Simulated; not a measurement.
Reactions of C$_{8}$H$_{16}$, SMILES `C=C(C)CC(C)(C)C`.

Calculated with an electronic-structure code (gas phase, PBE0-D4/def2-TZVP geometries, no zero-point term in ΔE). CCSD(T)/CBS is the MP2 limit (def2-TZVPP, def2-QZVPP) plus CCSD(T) − MP2 in def2-TZVPP, frozen cores. This one scheme is used for every species. Functionals use def2-TZVPP. B3LYP here is the variant with VWN-RPA as its local correlation; programs differ in this. One conformer a species, not always the lowest.

```
                                                     reaction  MP2/CBS(def2) (kcal/mol)  B3LYP-D4 (kcal/mol)
            `C=C(C)CC(C)(C)C` + `CC` → `CCCC(C)(C)C` + `C=CC`                       3.4                  2.9
          `C=C(C)CC(C)(C)C` + `NN` → `CC(C)(C)NN` + `C=C(C)C`                       1.2                 -1.1
`C=C(C)CC(C)(C)C` + `[SiH3]S` → `C=C(C)S[SiH3]` + `CC(C)(C)C`                      -0.1                 -0.5
              `C=C(C)CC(C)(C)C` + H₂S → `C=C(C)CS` + `CC(C)C`                       3.2                  0.5
  `C=C(C)CC(C)(C)C` + `O[Si]O` → `CC(C)(C)O[Si]O` + `C=C(C)C`                       8.6                  3.1
  `C=C(C)CC(C)(C)C` + `CCCCC` → `C=C(C)C(CC)CC` + `CC(C)(C)C`                      -4.2                 -3.3
```

Problem. Give the CCSD(T)/CBS values in the same order. (Best estimate.)

Solution. The program gave: 2.4, 0.2, 0.7, 2.8, 6.5, -3.5 kcal/mol.

Largest T1 diagnostic: 0.015, for `O[Si]O`.

Wall-clock times of runs on species here (3 to 24 atoms): PBE0-D4/def2-TZVPP single point (17 runs), 0.25 to 15 s each on 2 to 4 threads, plus one NVIDIA H100 GPU for 6 of the runs; CCSD(T)/def2-QZVPP single point (5 runs), 8 s to 4.8 min each on 2 threads, plus one NVIDIA H100 GPU for one of the runs. They ran on various AMD EPYC, Arm Neoverse and Intel Xeon processors (where recorded). Some hosts and some GPUs were shared, and the program was a development build.
